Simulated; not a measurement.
`C#CC[SiH3]` + `O[SiH3]` → `C#CO[SiH3]` + `C[SiH3]` at 500 K and 1 bar (substitution at a C–C bond).

Gas-phase electronic energies from the program, PBE0-D4/def2-TZVP geometries. CBS: MP2 limit from def2 TZ/QZ plus the TZ coupled-cluster correction, frozen cores. This one scheme is used for every species.

```
     species  CCSD(T)/CBS energy (Eh)  H − E (kJ/mol)  S (J/(mol·K))
`C#CC[SiH3]`               -406.77430           227.6          369.5
   `O[SiH3]`               -366.69042           127.5          292.9
`C#CO[SiH3]`               -442.69805           164.0          358.4
   `C[SiH3]`               -330.73916           189.7          296.8
```

H − E and S are ideal-gas, rigid-rotor, harmonic terms from PBE0-D4/def2-TZVP. 1 Eh = 2625.50 kJ/mol, R = 8.31446 J/(mol·K).

Problem. By hand: ΔE, ΔH, ΔS and ΔG.

Solution. ΔE = (-442.69805) + (-330.73916) − (-406.77430) − (-366.69042) = 0.02751 Eh = 72.2 kJ/mol. Δ(H − E) = 164.0 + 189.7 − 227.6 − 127.5 = -1.4, so ΔH = 70.8 kJ/mol. ΔS = 358.4 + 296.8 − 369.5 − 292.9 = -7.2 J/(mol·K). ΔG = 70.8 − 500 × (-7.2)/1000 = 74.4 kJ/mol.

Problem. By hand: the equilibrium constant, and the temperature at which ΔG would vanish if ΔH and ΔS stayed fixed.

Solution. log₁₀ K = −ΔG/(RT ln 10) = -7.8. ΔH and −TΔS have one sign here, so there is no such temperature.

The number of gas molecules stays the same, so ΔS is small and ΔH decides. A doubt of 5 kJ/mol in ΔE shifts log₁₀ K by 0.5 here. These are equilibria of isolated gas molecules and say nothing of rates. Largest T1 diagnostic: 0.013 (customary marks: 0.02 for closed shells, 0.045 for open ones).

Wall-clock times of runs on species here (6 to 10 atoms): PBE0-D4/def2-TZVP relaxation (4 runs), 2.9 to 17 s each; PBE0-D4/def2-TZVP vibrational analysis (4 runs), 18 s to 1.9 min each. They ran on 2 to 4 threads of AMD EPYC 9R14 or Arm Neoverse V2 (where recorded). Some hosts were shared with other jobs. The program was a development build.
